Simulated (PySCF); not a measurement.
Isomers of C5H8BFO2.

All values: PBE0/def2-SVPD (PySCF) at PBE0-D3(BJ)/def2-SVP geometries, gas phase, one conformer each. Core orbitals are frozen in the response; Δα² is half the sum of the squared differences of the principal polarisabilities.

(1) Rank by vertical ionisation energy (ΔSCF), highest first.
A. `[F:1][C@@H:2]1[CH2:3][O:4][B:5]([CH:6]2[CH2:7][CH2:8]2)[O:9]1` with O4–B5–C6–C7 -143°, F1–C2–C3–O4 -102°, C2–C3–O4–B5 -10°, C3–O4–B5–C6 -178°, B5–C6–C7–C8 -108°
B. `[CH3:1][CH2:2][B@@H-:3]1[O:4][C:5]([F:6])=[CH:7][CH:8]=[O+:9]1` with C1–C2–B3–O4 59°
C. `[CH2:1]=[C:2](/[CH:3]=[CH:4]\[F:5])[CH2:6][B:7]([OH:8])[OH:9]` with C1–C2–C3–C4 178°, C1–C2–C6–B7 100°, C2–C6–B7–O8 83°, C6–B7–O8–H 2°, C6–B7–O9–H 178°
D. `[F:1][C@@H:2]1[CH2:3][C@@H:4]1[B:5]1[O:6][CH2:7][CH2:8][O:9]1` with C3–C4–B5–O6 -16°
E. `[OH:1][B:2]([OH:3])[C:4]1=[CH:5][C@@H:6]([F:7])[CH2:8][CH2:9]1` with H–O1–B2–O3 0°, O1–B2–O3–H 177°, C4–C5–C6–F7 -136°, C5–C6–C8–C9 23°, C6–C8–C9–C4 -23°, B2–C4–C9–C8 -168°

(2) Rank by mean static polarisability, highest first.
A. `[CH2:1]=[C:2](/[CH:3]=[CH:4]\[F:5])[CH2:6][B:7]([OH:8])[OH:9]` with C1–C2–C3–C4 178°, C1–C2–C6–B7 100°, C2–C6–B7–O8 83°, C6–B7–O8–H 2°, C6–B7–O9–H 178°
B. `[F:1][C@@H:2]1[CH2:3][O:4][B:5]([CH:6]2[CH2:7][CH2:8]2)[O:9]1` with O4–B5–C6–C7 -143°, F1–C2–C3–O4 -102°, C2–C3–O4–B5 -10°, C3–O4–B5–C6 -178°, B5–C6–C7–C8 -108°
C. `[OH:1][B:2]([OH:3])[C:4]1=[CH:5][C@@H:6]([F:7])[CH2:8][CH2:9]1` with H–O1–B2–O3 0°, O1–B2–O3–H 177°, C4–C5–C6–F7 -136°, C5–C6–C8–C9 23°, C6–C8–C9–C4 -23°, B2–C4–C9–C8 -168°
D. `[CH3:1][CH2:2][B@@H-:3]1[O:4][C:5]([F:6])=[CH:7][CH:8]=[O+:9]1` with C1–C2–B3–O4 59°

(3) Rank by HOMO–LUMO gap, highest first.
A. `[OH:1][B:2]([OH:3])[C@:4]12[CH2:5][C@:6]([F:7])([CH2:8]1)[CH2:9]2` with H–O1–B2–O3 0°, O1–B2–O3–H 0°, O1–B2–C4–C5 -65°
B. `[OH:1][B:2]([OH:3])[C:4]1=[CH:5][C@@H:6]([F:7])[CH2:8][CH2:9]1` with H–O1–B2–O3 0°, O1–B2–O3–H 177°, C4–C5–C6–F7 -136°, C5–C6–C8–C9 23°, C6–C8–C9–C4 -23°, B2–C4–C9–C8 -168°
C. `[F:1][C@@H:2]1[CH2:3][O:4][B:5]([CH:6]2[CH2:7][CH2:8]2)[O:9]1` with O4–B5–C6–C7 -143°, F1–C2–C3–O4 -102°, C2–C3–O4–B5 -10°, C3–O4–B5–C6 -178°, B5–C6–C7–C8 -108°
D. `[CH2:1]=[CH:2][C@@H:3]1[CH2:4][O:5][BH:6][O:7][C@@H:8]1[F:9]` with C1–C2–C3–C4 -112°, C2–C3–C4–O5 -174°, C3–C4–O5–B6 24°, C4–O5–B6–O7 0°, O5–B6–O7–C8 5°
E. `[CH3:1][CH2:2][B@@H-:3]1[O:4][C:5]([F:6])=[CH:7][CH:8]=[O+:9]1` with C1–C2–B3–O4 59°
F. `[CH2:1]=[C:2](/[CH:3]=[CH:4]\[F:5])[CH2:6][B:7]([OH:8])[OH:9]` with C1–C2–C3–C4 178°, C1–C2–C6–B7 100°, C2–C6–B7–O8 83°, C6–B7–O8–H 2°, C6–B7–O9–H 178°

Answers

(1) A (10.34 eV), D (9.86 eV), E (9.55 eV), B (9.01 eV), C (8.63 eV).

(2) A (12.62 Å³), D (11.98 Å³), C (11.68 Å³), B (11.12 Å³).

(3) C (8.85 eV), A (8.31 eV), D (7.53 eV), B (6.63 eV), F (5.73 eV), E (4.84 eV).

All values together:

```json
{"SMILES": "OB(O)C1=C[C@@H](F)CC1", "μ (D)": "1.24", "HOMO (eV)": "-7.60", "LUMO (eV)": "-0.97", "α (Å³)": "11.68", "Δα (Å³)": "4.83", "ΔSCF removal energy (eV)": "9.55"}
{"SMILES": "F[C@@H]1COB(C2CC2)O1", "μ (D)": "1.57", "HOMO (eV)": "-8.44", "LUMO (eV)": "0.40", "α (Å³)": "11.12", "Δα (Å³)": "3.63", "ΔSCF removal energy (eV)": "10.34"}
{"SMILES": "C=C[C@@H]1COBO[C@@H]1F", "μ (D)": "2.80", "HOMO (eV)": "-7.93", "LUMO (eV)": "-0.40", "α (Å³)": "11.65", "Δα (Å³)": "4.57", "ΔSCF removal energy (eV)": "9.83"}
{"SMILES": "OB(O)[C@]12C[C@](F)(C1)C2", "μ (D)": "4.52", "HOMO (eV)": "-8.80", "LUMO (eV)": "-0.48", "α (Å³)": "11.25", "Δα (Å³)": "2.10", "ΔSCF removal energy (eV)": "–"}
{"SMILES": "C=C(/C=C\\F)CB(O)O", "μ (D)": "1.80", "HOMO (eV)": "-6.79", "LUMO (eV)": "-1.05", "α (Å³)": "12.62", "Δα (Å³)": "6.19", "ΔSCF removal energy (eV)": "8.63"}
{"SMILES": "F[C@@H]1C[C@@H]1B1OCCO1", "μ (D)": "1.65", "HOMO (eV)": "-8.00", "LUMO (eV)": "0.40", "α (Å³)": "11.06", "Δα (Å³)": "3.56", "ΔSCF removal energy (eV)": "9.86"}
{"SMILES": "CC[B@@H-]1OC(F)=CC=[O+]1", "μ (D)": "3.43", "HOMO (eV)": "-7.17", "LUMO (eV)": "-2.33", "α (Å³)": "11.98", "Δα (Å³)": "3.10", "ΔSCF removal energy (eV)": "9.01"}
```

Conformers: `[OH:1][B:2]([OH:3])[C:4]1=[CH:5][C@@H:6]([F:7])[CH2:8][CH2:9]1` with H–O1–B2–O3 0°, O1–B2–O3–H 177°, C4–C5–C6–F7 -136°, C5–C6–C8–C9 23°, C6–C8–C9–C4 -23°, B2–C4–C9–C8 -168°; `[F:1][C@@H:2]1[CH2:3][O:4][B:5]([CH:6]2[CH2:7][CH2:8]2)[O:9]1` with O4–B5–C6–C7 -143°, F1–C2–C3–O4 -102°, C2–C3–O4–B5 -10°, C3–O4–B5–C6 -178°, B5–C6–C7–C8 -108°; `[CH2:1]=[CH:2][C@@H:3]1[CH2:4][O:5][BH:6][O:7][C@@H:8]1[F:9]` with C1–C2–C3–C4 -112°, C2–C3–C4–O5 -174°, C3–C4–O5–B6 24°, C4–O5–B6–O7 0°, O5–B6–O7–C8 5°; `[OH:1][B:2]([OH:3])[C@:4]12[CH2:5][C@:6]([F:7])([CH2:8]1)[CH2:9]2` with H–O1–B2–O3 0°, O1–B2–O3–H 0°, O1–B2–C4–C5 -65°; `[CH2:1]=[C:2](/[CH:3]=[CH:4]\[F:5])[CH2:6][B:7]([OH:8])[OH:9]` with C1–C2–C3–C4 178°, C1–C2–C6–B7 100°, C2–C6–B7–O8 83°, C6–B7–O8–H 2°, C6–B7–O9–H 178°; `[F:1][C@@H:2]1[CH2:3][C@@H:4]1[B:5]1[O:6][CH2:7][CH2:8][O:9]1` with C3–C4–B5–O6 -16°; `[CH3:1][CH2:2][B@@H-:3]1[O:4][C:5]([F:6])=[CH:7][CH:8]=[O+:9]1` with C1–C2–B3–O4 59°.

A dash marks a removal energy that wasn't run or isn't settled.

Problem. By how much does the ΔSCF value exceed −ε(HOMO) over the species that have both?

Solution. By 1.83 to 1.94 eV, 1.88 eV on average, over 6 species.

Run times: 7 timed runs behind this (TDDFT PBE0/def2-SVPD; inputs of 17 atoms) needed 1.9 to 7.2 min of wall time each (median 2.4 min), on one thread of Arm Neoverse V1 or Arm Neoverse V2. The hosts were shared with other jobs, which can slow a run.
